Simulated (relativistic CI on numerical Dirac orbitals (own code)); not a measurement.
# What each ingredient does to the levels of Cn

Base calculation: Dirac-Coulomb-Breit CI, KLI orbitals optimised for each configuration, a model potential for QED, valence Slater integrals scaled by 0.85, P86 correlation energy added to each configuration.

Configuration list (outside the closed core [Rn] 5f14): 6d10.7s2, 6d10.7s.7p, 6d10.7s.7d, 6d9.7s2.7p, 6d9.7s2.8s, 6d10.7s.8s, 6d10.7s.8p, 6d9.7s2.8p, 6d9.7s2.9s, 6d9.7s2.7d, 6d9.7s2.6f, 6d9.7s2.9p, 6d9.7s2.8d, 6d9.7s2.10s, 6d10.7s.9s, 6d9.7s2.5g, 6d9.7s2.7f, 6d9.7s2.10p, 6d9.7s2.9d, 6d9.7s2.10d, 6d10.7s.6f, 6d10.7s.9p, 6d10.7s.8d, 6d10.7s.10s, 6d10.7s.5g, 6d10.7s.7f, 6d10.7s.10p, 6d10.7s.9d, 6d10.7s.10d, 6d10.7p2, 6d9.7p3, 6d9.7p2.8s, 6d10.7d2, 6d9.7p.7d2, 6d9.7d2.8s. Double excitations out of closed p, d and f shells are left out; levels of such configurations are missing from the list, as are those of other unlisted configurations, and high levels can miss mixing partners. These lack a partner that the ground configuration has and come out too high: 6d9.7s2.8p, 6d9.7s2.9s, 6d9.7s2.7d, 6d9.7s2.6f, 6d9.7s2.9p.

Variants: (1) no correlation estimate; (2) self-excluded LDA correlation estimate; (3) configuration mixing switched off; (4) one mean potential for all configurations. Shifts of the energy above 6d10.7s2 1S_0, in cm⁻¹, for the lowest level and the first level of each name with at least 55 % of one term (blank where a level changes its place among those of its configuration and J or its character, or is not in the variant):

```
           Level     Base     Δ(1)     Δ(2)     Δ(3)     Δ(4)
   6d10.7s2 1S_0      0.0      0.0      0.0      0.0      0.0
6d9.7s2.7p 3P°_2  33579.7  -4210.7   +370.9   -988.2  +3871.4
6d10.7s.7p 3P°_0  44058.1  -3358.3   +237.1   -558.7  +1183.8
6d10.7s.7p 3P°_1  47049.1  -3550.2   +270.8  +2481.7  +1858.0
6d9.7s2.7p 3F°_4  55130.5  -4250.7   +369.6   -356.5  +6388.8
6d9.7s2.7p 1D°_2  57890.0  -4222.4   +368.4   -800.7  +5525.1
6d9.7s2.7p 3D°_3  58077.6  -4252.3   +370.5   -351.0  +6437.9
6d10.7s.7p 3P°_2  67356.0  -3400.6   +247.8  -2007.4  +1701.3
 6d9.7s2.8s 3D_3  69398.3  -6951.3  +2663.7     -4.3  +9859.7
 6d9.7s2.8s 1D_2  69622.0  -6951.0  +2663.7    -12.1  +9920.3
6d10.7s.7p 1P°_1  76172.8  -4760.1   +761.6  -1724.7  +3624.9
6d9.7s2.7p 3P°_0  77498.6  -4225.4   +371.5  -1176.6  +7357.2
 6d10.7s.8s 3S_1  78252.7  -5834.1  +2573.5   -638.5  +4102.9
6d9.7s2.8p 3P°_2  78650.5  -7489.0  +3113.6  -2018.0  +9443.5
```

For a near-neutral ion this model can misplace configurations by up to about 10,000 cm⁻¹ (more where the count of f electrons changes) and terms by 10 to 25 % of their spread. Rates follow the energies as ν³ (E1, M1) or ν⁵ (E2), so they and the lifetimes can be off by large factors. The fine structure of a lone outer electron comes out too small, for d and f at times inverted, and misplaced configurations move strength between like terms.

Ionisation energy from the two ground configurations alone: base 12.65 eV; no correlation estimate 11.58 eV; self-excluded LDA correlation estimate 12.79 eV.

LS names give the leading component of a level, which can be under half, so a name can repeat, a term be missing and a line seem to break the LS rules.

Cost: 5 timed runs behind this took 1.9 to 8 s of wall time each (median 8 s), on one thread of Arm Neoverse V1. The hosts were shared with other jobs, which can slow a run.
